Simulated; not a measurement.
Species: AlH$_{3}$, charge 0, multiplicity 3. 
Coordinates optimised at B3LYP-D3(BJ)/def2-TZVP:
```
Al
H 1 1.5884
H 1 1.8763 2 101.76
H 3 0.8286 1 77.24 2 92.70
```
Charge 0, spin multiplicity 3.

Parts of the frozen-core correlation energy in cc-pV(D+d)Z (hartree). Frozen orbitals: 5; correlated occupied orbitals by spin: 4 and 2; virtual: 29 and 31.

| term | value |
|---|---|
| reference (HF) | -243.54206 |
| MP2 opposite-spin | … |
| MP2 same-spin | -0.00953 |
| CCSD correlation | -0.09094 |
| (T) | … |
| CCSDT minus CCSD(T) | -0.00058 |
| CCSDT(Q) minus CCSD(T) | -0.00061 |
| T1 diagnostic | 0.017 |
| largest doubles amplitude | 0.040 |
| <S^2> of the reference | … |

Task: Complete the blanks.

Result: 
- MP2 opposite-spin, value: -0.05911
- (T), value: -0.00158
- <S^2> of the reference, value: 2.004
